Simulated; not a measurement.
Reactions of `N[Si]F`.

Program: an electronic-structure code. Geometries: PBE0-D4/def2-TZVP. ΔE: electronic, gas phase. CCSD(T)/CBS adds triple-zeta CCSD(T) − MP2 to the extrapolated MP2 energy (def2 sets, frozen cores). Small cases extrapolate CCSD(T) itself. Functionals use def2-TZVPP. Open shells (•) are unrestricted, without spin–orbit coupling. Spin–orbit coupling would lower the free atoms: a little for F, Si. Each species was taken in one conformer, which may not be the lowest.

| reaction | CCSD(T)/CBS(def2) (kJ/mol) |
| --- | --- |
| `N[Si]F` + H₂O → `N[Si]O` + H–F | 46 |
| `N[Si]F` + CH₃SH → `CS[Si]N` + H–F | 68 |
| `N[Si]F` + `[SiH3]N[SiH3]` → `N[Si]N([SiH3])[SiH3]` + H–F | 72 |
| `N[Si]F` + HCl → `F[Si]Cl` + NH₃ | -23 |
| `N[Si]F` → F• + 2 H• + N• + Si• | ? |
| `N[Si]F` + H₂S → `N[Si]S` + H–F | 69 |
| `N[Si]F` + NH₃ → `N[Si]N` + H–F | 79 |
| `N[Si]F` + H–F → `F[Si]F` + NH₃ | ? |
| `N[Si]F` + silanol → `F[Si]O[SiH3]` + NH₃ | ? |
| `N[Si]F` + HCl → `N[Si]Cl` + H–F | 33 |

Problem. Fill in the missing values. (Estimate.)

Solution. The calculation gave: `N[Si]F` → F• + 2 H• + N• + Si•: +1832.2 kJ/mol; `N[Si]F` + H–F → `F[Si]F` + NH₃: -71.1 kJ/mol; `N[Si]F` + silanol → `F[Si]O[SiH3]` + NH₃: -52.9 kJ/mol.

Largest T1 diagnostic: 0.015, for `F[Si]F`.

Extrapolated directly: `N[Si]F` + H₂O → `N[Si]O` + H–F; `N[Si]F` + HCl → `F[Si]Cl` + NH₃; `N[Si]F` → F• + 2 H• + N• + Si•; `N[Si]F` + H₂S → `N[Si]S` + H–F; `N[Si]F` + NH₃ → `N[Si]N` + H–F; `N[Si]F` + H–F → `F[Si]F` + NH₃; `N[Si]F` + HCl → `N[Si]Cl` + H–F.

Wall times of runs on species here (2 to 13 atoms): PBE0-D4/def2-TZVPP single point (18 runs), 0.15 to 4.9 s each; PBE0-D4/def2-TZVP vibrational analysis (18 runs), 0.8 s to 4.2 min each. They ran on 2 to 4 threads of various AMD EPYC, Arm Neoverse and Intel Xeon processors (where recorded). Some hosts were shared, so the times are rough. The program was a development build.
